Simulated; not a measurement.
Program: an electronic-structure code. Geometries: PBE0-D4/def2-TZVP. ΔE: electronic, gas phase. CCSD(T)/CBS is the MP2 limit (def2-TZVPP, def2-QZVPP) plus CCSD(T) − MP2 in def2-TZVPP, frozen cores. Functionals use def2-TZVPP. B3LYP here is the variant with VWN-RPA as its local correlation; programs differ in this. For Ge outer-core shells are correlated without core-valence functions, which leaves a few kJ/mol of doubt a bond. Scalar relativity is left out up to krypton. One conformer a species, not always the lowest.

Reaction (formal exchange of groups at a C–Ge bond): `C#[C][GeH2][SiH3]` + `C=CCN` → `C#CC(N)C=C` + `[SiH3][GeH3]`

`C#[C][GeH2][SiH3]`:

```xyz
10

C    -0.806    0.054   -2.646
C    -0.869   -0.065   -1.448
Ge   -0.892   -0.235    0.446
Si    1.306    0.176    1.262
H    -0.760    0.157   -3.706
H    -1.372   -1.654    0.788
H    -1.905    0.781    0.999
H     1.733    1.546    0.878
H     2.247   -0.817    0.684
H     1.318    0.057    2.744
```

`C=CCN`:

```xyz
11

C    -0.451   -1.678   -0.666
C    -0.518   -0.605    0.105
C     0.098    0.717   -0.211
N     0.989    1.146    0.864
H    -0.937   -2.607   -0.392
H     0.096   -1.666   -1.604
H    -1.072   -0.657    1.043
H    -0.714    1.437   -0.413
H     0.682    0.631   -1.131
H     1.350    2.071    0.670
H     0.476    1.211    1.736
```

`C#CC(N)C=C`:

Cartesian coordinates in Å:
```
C 1.158 1.817 1.602
C 0.651 1.152 0.742
C 0.020 0.348 -0.302
N 0.901 0.278 -1.465
C -0.241 -1.048 0.196
C -1.449 -1.583 0.275
H 1.611 2.402 2.367
H -0.955 0.813 -0.521
H 0.410 -0.158 -2.236
H 1.181 1.208 -1.752
H 0.647 -1.608 0.473
H -1.598 -2.597 0.628
H -2.335 -1.023 -0.005
```

`[SiH3][GeH3]`:

Cartesian coordinates in Å:
```
Si 0.466 0.823 -0.739
Ge -0.457 -0.807 0.726
H 0.840 0.193 -2.033
H 1.681 1.428 -0.132
H -0.528 1.897 -0.998
H -1.719 -1.434 0.110
H -0.841 -0.169 2.071
H 0.558 -1.930 0.995
```

```tsv
level	ΔE (eV)
B3LYP-D4	0.30
ωB97X-V	0.30
CCSD/def2-TZVPP	0.37
SCS-MP2/def2-QZVPP	0.37
```

(1) What does CCSD(T)/CBS give? (Best estimate.)

Largest T1 diagnostic among the species: 0.013.

Results:

(1) The program gave: +0.35 eV. The listed levels differ from it by -0.05, -0.05, 0.02, 0.02 eV.

CCSD(T)/CBS has its own doubt, a few kJ/mol and more with outer-core shells, so smaller differences from it don't rank the levels.

Wall-clock times of runs on species here (8 to 13 atoms): PBE0-D4/def2-TZVPP single point (4 runs), 0.8 to 3.1 s each on 2 to 4 threads; B3LYP-D4/def2-TZVPP single point (4 runs), 1.2 to 5.5 s each on 2 to 4 threads; wB97X-V/def2-TZVPP single point (4 runs), 2.6 to 8.5 s each on 2 to 4 threads; MP2/def2-QZVPP single point (4 runs), 5.5 to 31 s each on 2 to 4 threads; PBE0-D4/def2-TZVP vibrational analysis (2 runs), 26 to 86 s each on 2 threads; CCSD(T)/def2-TZVPP single point (4 runs), 10 s to 4.4 min each on 2 to 4 threads. The processor was Arm Neoverse V1 (where recorded). Some hosts were shared, and the program was a development build.
